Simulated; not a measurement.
**Nudged elastic band run: CH$_{5}$F$_{3}$Si**

input.yaml

```yaml
crystal:
  periodic: [false, false, false]
  atoms:
    - { symbol: Si, position_ang: [-0.957888, 0.215477, 0.220713] }
    - { symbol: C, position_ang: [0.134376, -0.695128, -0.986129] }
    - { symbol: F, position_ang: [-1.733212, -0.783274, 1.24444] }
    - { symbol: F, position_ang: [-2.087799, 1.126007, -0.515249] }
    - { symbol: F, position_ang: [-0.085488, 1.250084, 1.156999] }
    - { symbol: H, position_ang: [2.182433, 0.674075, 1.320544] }
    - { symbol: H, position_ang: [1.451108, 0.867286, 1.271702] }
    - { symbol: H, position_ang: [0.834418, -1.354675, -0.454198] }
    - { symbol: H, position_ang: [-0.463343, -1.310944, -1.672809] }
    - { symbol: H, position_ang: [0.725294, 0.011092, -1.585912] }
magnetization:
  spin_polarized: true
basis:
  gaussian: { orbitals: STO-3G }
hamiltonian:
  xc: lda
neb:
  order_check: false
  images: 9
  f_tol: 0.05
  max_iterations: 60
  final_atoms:
    - { symbol: Si, position_ang: [-1.08838185, 0.72555396, 1.25399943] }
    - { symbol: C, position_ang: [1.15183755, -0.72427586, -1.21606733] }
    - { symbol: F, position_ang: [-2.13107845, -0.12640872, 2.16759156] }
    - { symbol: F, position_ang: [-1.22645366, 0.14429038, -0.2803807] }
    - { symbol: F, position_ang: [-1.60860814, 2.26680838, 1.2143685] }
    - { symbol: H, position_ang: [1.90494821, -0.59088623, -0.42961406] }
    - { symbol: H, position_ang: [0.28988562, 0.61385689, 1.72880978] }
    - { symbol: H, position_ang: [1.10248154, -1.78675302, -1.48309009] }
    - { symbol: H, position_ang: [0.1488495, -0.37172029, -0.85593458] }
    - { symbol: H, position_ang: [1.45641868, -0.15046548, -2.09958151] }
  initial_path:
    images:
      - { positions_ang: [[-0.957888, 0.215477, 0.220713], [0.134376, -0.695128, -0.986129], [-1.733212, -0.783274, 1.24444], [-2.087799, 1.126007, -0.515249], [-0.085488, 1.250084, 1.156999], [2.182433, 0.674075, 1.320544], [1.451108, 0.867286, 1.271702], [0.834418, -1.354675, -0.454198], [-0.463343, -1.310944, -1.672809], [0.725294, 0.011092, -1.585912]] }
      - { positions_ang: [[-0.91212658, 0.2686084, 0.28702454], [0.20899614, -0.6691853, -0.9657694], [-1.62174592, -0.70657524, 1.35310109], [-2.09830292, 1.01733787, -0.45199096], [-0.15006591, 1.4054339, 1.05736084], [1.92990874, 0.5151758, 1.13406915], [1.35883851, 0.74857418, 1.27414498], [0.8392676, -1.39265772, -0.47460322], [-0.3983981, -1.20402578, -1.68702049], [0.84352745, 0.01731389, -1.52621553]] }
      - { positions_ang: [[-0.86636516, 0.3217398, 0.35333608], [0.28361628, -0.6432426, -0.9454098], [-1.51027985, -0.62987648, 1.46176219], [-2.10880684, 0.90866873, -0.38873292], [-0.21464382, 1.56078381, 0.95772268], [1.67738448, 0.35627661, 0.94759429], [1.26656903, 0.62986235, 1.27658796], [0.8441172, -1.43064044, -0.49500844], [-0.33345321, -1.09710755, -1.70123199], [0.96176089, 0.02353578, -1.46651906]] }
      - { positions_ang: [[-0.82060375, 0.3748712, 0.41964762], [0.35823641, -0.6172999, -0.92505019], [-1.39881377, -0.55317772, 1.57042328], [-2.11931076, 0.7999996, -0.32547488], [-0.27922173, 1.71613371, 0.85808452], [1.42486022, 0.19737741, 0.76111944], [1.17429954, 0.51115053, 1.27903094], [0.8489668, -1.46862317, -0.51541366], [-0.26850831, -0.99018933, -1.71544348], [1.07999434, 0.02975767, -1.40682259]] }
      - { positions_ang: [[-0.77484233, 0.4280026, 0.48595916], [0.43285655, -0.59135721, -0.90469059], [-1.28734769, -0.47647896, 1.67908438], [-2.12981468, 0.69133047, -0.26221684], [-0.34379964, 1.87148362, 0.75844635], [1.17233597, 0.03847821, 0.57464459], [1.08203006, 0.3924387, 1.28147392], [0.85381639, -1.50660589, -0.53581888], [-0.20356342, -0.8832711, -1.72965497], [1.19822778, 0.03597955, -1.34712612]] }
      - { positions_ang: [[-0.72908091, 0.48113401, 0.55227069], [0.50747669, -0.56541451, -0.88433099], [-1.17588161, -0.3997802, 1.78774547], [-2.1403186, 0.58266133, -0.19895879], [-0.40837755, 2.02683352, 0.65880819], [0.91981171, -0.12042099, 0.38816973], [0.98976057, 0.27372688, 1.2839169], [0.85866599, -1.54458861, -0.5562241], [-0.13861852, -0.77635288, -1.74386646], [1.31646123, 0.04220144, -1.28742965]] }
      - { positions_ang: [[-0.8009411, 0.530018, 0.69261644], [0.63634886, -0.59718678, -0.95067826], [-1.36692098, -0.3451059, 1.86371469], [-1.95754561, 0.49498714, -0.21524317], [-0.64842367, 2.07482849, 0.76992025], [1.11683901, -0.21451403, 0.22461298], [0.84978558, 0.34175288, 1.37289548], [0.9074291, -1.59302149, -0.7415973], [-0.08112492, -0.69542636, -1.56628009], [1.34445272, 0.00366806, -1.44986003]] }
      - { positions_ang: [[-0.87280129, 0.57890199, 0.83296219], [0.76522103, -0.62895905, -1.01702552], [-1.55796035, -0.29043161, 1.93968391], [-1.77477262, 0.40731295, -0.23152756], [-0.88846978, 2.12282347, 0.88103231], [1.31386631, -0.30860708, 0.06105622], [0.70981059, 0.40977888, 1.46187405], [0.95619221, -1.64145438, -0.92697049], [-0.02363131, -0.61449984, -1.38869371], [1.37244421, -0.03486533, -1.6122904]] }
      - { positions_ang: [[-0.94466148, 0.62778598, 0.97330793], [0.8940932, -0.66073132, -1.08337279], [-1.74899972, -0.23575731, 2.01565312], [-1.59199964, 0.31963876, -0.24781194], [-1.1285159, 2.17081844, 0.99214438], [1.51089361, -0.40270013, -0.10250054], [0.5698356, 0.47780489, 1.55085263], [1.00495532, -1.68988726, -1.11234369], [0.03386229, -0.53357333, -1.21110733], [1.4004357, -0.07339871, -1.77472077]] }
      - { positions_ang: [[-1.01652166, 0.67666997, 1.11365368], [1.02296538, -0.69250359, -1.14972006], [-1.94003909, -0.18108302, 2.09162234], [-1.40922665, 0.23196457, -0.26409632], [-1.36856202, 2.21881341, 1.10325644], [1.70792091, -0.49679318, -0.2660573], [0.42986061, 0.54583089, 1.63983121], [1.05371843, -1.73832014, -1.29771689], [0.0913559, -0.45264681, -1.03352096], [1.42842719, -0.1119321, -1.93715114]] }
      - { positions_ang: [[-1.08838185, 0.72555396, 1.25399943], [1.15183755, -0.72427586, -1.21606733], [-2.13107845, -0.12640872, 2.16759156], [-1.22645366, 0.14429038, -0.2803807], [-1.60860814, 2.26680838, 1.2143685], [1.90494821, -0.59088623, -0.42961406], [0.28988562, 0.61385689, 1.72880978], [1.10248154, -1.78675302, -1.48309009], [0.1488495, -0.37172029, -0.85593458], [1.45641868, -0.15046548, -2.09958151]] }
```

Run as:

```bash
$ dft run input.yaml --threads 1 --pin off --max-ram 2048MiB --backend cpu --events-out ev --progress --plain --runs-dir out
```

Output, in part (warnings, iteration lines, the closing report on the highest movable image, with atoms numbered from 0):

```
NEB end point (image 0): max|allowed force component| = 2.814e-2 eV/Å (the criterion of neb.relax_end_points is 1.000e-2)
NEB end point (image 10): max|allowed force component| = 2.668e-2 eV/Å (the criterion of neb.relax_end_points is 1.000e-2)
NEB iter   1: max|band force component| = 1.678e1 eV/Å  barrier→ = 6.5809 eV  barrier← = 6.5966 eV  Δτ_max = 0.2000 Å  (257 SCF iters)
NEB iter   2: max|band force component| = 6.223e0 eV/Å  barrier→ = 4.0393 eV  barrier← = 4.0549 eV  Δτ_max = 0.1979 Å  (241 SCF iters)
NEB iter   3: max|band force component| = 2.666e0 eV/Å  barrier→ = 3.7055 eV  barrier← = 3.7211 eV  Δτ_max = 0.2000 Å  (225 SCF iters)
NEB iter   4: max|band force component| = 1.019e0 eV/Å  barrier→ = 3.3343 eV  barrier← = 3.3499 eV  Δτ_max = 0.2000 Å  (226 SCF iters)
NEB iter   5: max|band force component| = 3.472e0 eV/Å  barrier→ = 3.8993 eV  barrier← = 3.9150 eV  Δτ_max = 0.1015 Å  (230 SCF iters)
NEB iter   6: max|band force component| = 1.352e0 eV/Å  barrier→ = 3.6958 eV  barrier← = 3.7115 eV  Δτ_max = 0.1256 Å  (225 SCF iters)
NEB iter   7: max|band force component| = 6.145e-1 eV/Å  barrier→ = 3.2716 eV  barrier← = 3.2872 eV  Δτ_max = 0.1318 Å  (216 SCF iters)
NEB iter   8: max|band force component| = 8.916e-1 eV/Å  barrier→ = 3.2521 eV  barrier← = 3.2678 eV  Δτ_max = 0.0659 Å  (224 SCF iters)
NEB iter   9: max|band force component| = 2.119e0 eV/Å  barrier→ = 3.1903 eV  barrier← = 3.2060 eV  CI = image 6  Δτ_max = 0.1290 Å  (222 SCF iters)
NEB iter  10: max|band force component| = 1.764e0 eV/Å  barrier→ = 3.9248 eV  barrier← = 3.9405 eV  CI = image 6  Δτ_max = 0.1982 Å  (214 SCF iters)
NEB iter  11: max|band force component| = 1.249e0 eV/Å  barrier→ = 4.3146 eV  barrier← = 4.3303 eV  CI = image 6  Δτ_max = 0.0999 Å  (227 SCF iters)
NEB iter  12: max|band force component| = 4.020e-1 eV/Å  barrier→ = 4.4231 eV  barrier← = 4.4387 eV  CI = image 6  Δτ_max = 0.1078 Å  (221 SCF iters)
NEB iter  13: max|band force component| = 2.197e-1 eV/Å  barrier→ = 4.4166 eV  barrier← = 4.4322 eV  CI = image 6  Δτ_max = 0.0217 Å  (217 SCF iters)
NEB iter  14: max|band force component| = 9.872e-2 eV/Å  barrier→ = 4.4142 eV  barrier← = 4.4298 eV  CI = image 6  Δτ_max = 0.0559 Å  (208 SCF iters)
NEB iter  15: max|band force component| = 1.076e-1 eV/Å  barrier→ = 4.4106 eV  barrier← = 4.4263 eV  CI = image 6  Δτ_max = 0.0283 Å  (208 SCF iters)
NEB iter  16: max|band force component| = 1.059e-1 eV/Å  barrier→ = 4.4088 eV  barrier← = 4.4245 eV  CI = image 6  Δτ_max = 0.0282 Å  (210 SCF iters)
NEB iter  17: max|band force component| = 1.097e-1 eV/Å  barrier→ = 4.4065 eV  barrier← = 4.4222 eV  CI = image 6  Δτ_max = 0.0281 Å  (204 SCF iters)
NEB iter  18: max|band force component| = 1.041e-1 eV/Å  barrier→ = 4.4040 eV  barrier← = 4.4197 eV  CI = image 6  Δτ_max = 0.0559 Å  (203 SCF iters)
NEB iter  19: max|band force component| = 9.185e-2 eV/Å  barrier→ = 4.3985 eV  barrier← = 4.4142 eV  CI = image 6  Δτ_max = 0.1119 Å  (216 SCF iters)
NEB iter  20: max|band force component| = 1.158e-1 eV/Å  barrier→ = 4.3865 eV  barrier← = 4.4021 eV  CI = image 6  Δτ_max = 0.0559 Å  (217 SCF iters)
NEB iter  21: max|band force component| = 1.861e-1 eV/Å  barrier→ = 4.3803 eV  barrier← = 4.3959 eV  CI = image 6  Δτ_max = 0.0280 Å  (220 SCF iters)
NEB iter  22: max|band force component| = 2.551e-1 eV/Å  barrier→ = 4.3772 eV  barrier← = 4.3928 eV  CI = image 6  Δτ_max = 0.0562 Å  (220 SCF iters)
NEB iter  23: max|band force component| = 3.743e-1 eV/Å  barrier→ = 4.3712 eV  barrier← = 4.3868 eV  CI = image 6  Δτ_max = 0.1135 Å  (219 SCF iters)
NEB iter  24: max|band force component| = 6.749e-1 eV/Å  barrier→ = 4.3615 eV  barrier← = 4.3771 eV  CI = image 6  Δτ_max = 0.2000 Å  (215 SCF iters)
NEB iter  25: max|band force component| = 9.377e-1 eV/Å  barrier→ = 4.3568 eV  barrier← = 4.3724 eV  CI = image 6  Δτ_max = 0.1977 Å  (220 SCF iters)
NEB iter  26: max|band force component| = 5.713e-1 eV/Å  barrier→ = 4.3552 eV  barrier← = 4.3708 eV  CI = image 6  Δτ_max = 0.1965 Å  (219 SCF iters)
NEB iter  27: max|band force component| = 4.802e-1 eV/Å  barrier→ = 4.3548 eV  barrier← = 4.3704 eV  CI = image 6  Δτ_max = 0.1911 Å  (221 SCF iters)
NEB iter  28: max|band force component| = 5.254e-1 eV/Å  barrier→ = 4.3543 eV  barrier← = 4.3699 eV  CI = image 6  Δτ_max = 0.0994 Å  (222 SCF iters)
NEB iter  29: max|band force component| = 3.390e-1 eV/Å  barrier→ = 4.3540 eV  barrier← = 4.3696 eV  CI = image 6  Δτ_max = 0.0996 Å  (214 SCF iters)
NEB iter  30: max|band force component| = 5.879e-1 eV/Å  barrier→ = 4.3537 eV  barrier← = 4.3693 eV  CI = image 6  Δτ_max = 0.0499 Å  (201 SCF iters)
NEB iter  31: max|band force component| = 4.040e-1 eV/Å  barrier→ = 4.3534 eV  barrier← = 4.3690 eV  CI = image 6  Δτ_max = 0.0507 Å  (189 SCF iters)
NEB iter  32: max|band force component| = 7.753e-1 eV/Å  barrier→ = 4.3533 eV  barrier← = 4.3689 eV  CI = image 6  Δτ_max = 0.0249 Å  (199 SCF iters)
NEB iter  33: max|band force component| = 8.319e-2 eV/Å  barrier→ = 4.3531 eV  barrier← = 4.3688 eV  CI = image 6  Δτ_max = 0.0499 Å  (191 SCF iters)
NEB iter  34: max|band force component| = 1.380e-1 eV/Å  barrier→ = 4.3531 eV  barrier← = 4.3687 eV  CI = image 6  Δτ_max = 0.0230 Å  (191 SCF iters)
NEB iter  35: max|band force component| = 7.948e-2 eV/Å  barrier→ = 4.3531 eV  barrier← = 4.3687 eV  CI = image 6  Δτ_max = 0.0082 Å  (179 SCF iters)
NEB iter  36: max|band force component| = 9.474e-3 eV/Å  barrier→ = 4.3530 eV  barrier← = 4.3687 eV  CI = image 6  Δτ_max = 0.0000 Å  (388 SCF iters)
Total energy: -16823.84359021 eV, -618.2648483293 hartree
Atom 0 at    -0.647030     0.544360     0.604053 Å, force     0.000260    -0.000435    -0.004475 eV/Å
Atom 1 at     0.550276    -0.573235    -0.839471 Å, force    -0.001759     0.000215     0.000580 eV/Å
Atom 2 at    -1.485617    -0.428012     1.620568 Å, force     0.001180     0.001627     0.000798 eV/Å
Atom 3 at    -1.821780     0.784529    -0.510871 Å, force     0.000204    -0.000292    -0.000237 eV/Å
Atom 4 at    -0.157297     2.098786     0.765221 Å, force    -0.000752    -0.000962     0.001732 eV/Å
Atom 5 at     0.852244    -0.283792     0.485601 Å, force     0.000554     0.000194     0.001838 eV/Å
Atom 6 at     0.757691     0.104301     1.485041 Å, force     0.000868    -0.000908     0.001106 eV/Å
Atom 7 at     1.528882    -1.096738    -0.859797 Å, force    -0.000980     0.000765     0.000625 eV/Å
Atom 8 at    -0.190061    -1.335498    -1.118527 Å, force     0.000640    -0.000191    -0.000690 eV/Å
Atom 9 at     0.612591     0.185299    -1.631716 Å, force    -0.000213    -0.000013    -0.001277 eV/Å
Dipole moment:     0.087830    -0.071216    -0.073449 e Å
```

It converged. Neighbouring images differ by up to 3.2 eV, so the band resolves the path poorly. A vibrational analysis at the climbing image gives one clearly imaginary mode, 1944i cm⁻¹: a first-order saddle point. The orbitals stay closed-shell, which can raise the energy where a bond breaks towards radicals; this wasn't checked here. Limits of this set-up: minimal basis.

Final band (atoms are numbered from 1 in the order of the input):

| image | path coordinate (Å) | energy (kcal/mol) | Si1–C2 (Å) | H6–H7 (Å) | Si1–H7 (Å) |
| --- | --- | --- | --- | --- | --- |
| 0 | 0.00 | 0.0 | 1.87 | 0.76 | 2.71 |
| 1 | 0.68 | 0.0 | 1.87 | 0.76 | 2.69 |
| 2 | 1.37 | 0.6 | 1.86 | 0.76 | 2.53 |
| 3 | 2.05 | 5.9 | 1.87 | 0.74 | 2.47 |
| 4 | 2.74 | 11.8 | 1.88 | 0.74 | 2.60 |
| 5 | 3.42 | 38.0 | 1.96 | 0.76 | 2.14 |
| 6 | 4.11 | 100.4 | 2.18 | 1.08 | 1.72 |
| 7 | 5.23 | 27.7 | 2.86 | 1.59 | 1.48 |
| 8 | 6.35 | 8.2 | 3.44 | 2.01 | 1.47 |
| 9 | 7.47 | 3.9 | 3.42 | 2.30 | 1.46 |
| 10 | 8.59 | -0.4 | 3.64 | 2.95 | 1.46 |

Run time: 4.5 min on 1 CPU thread of a shared host.
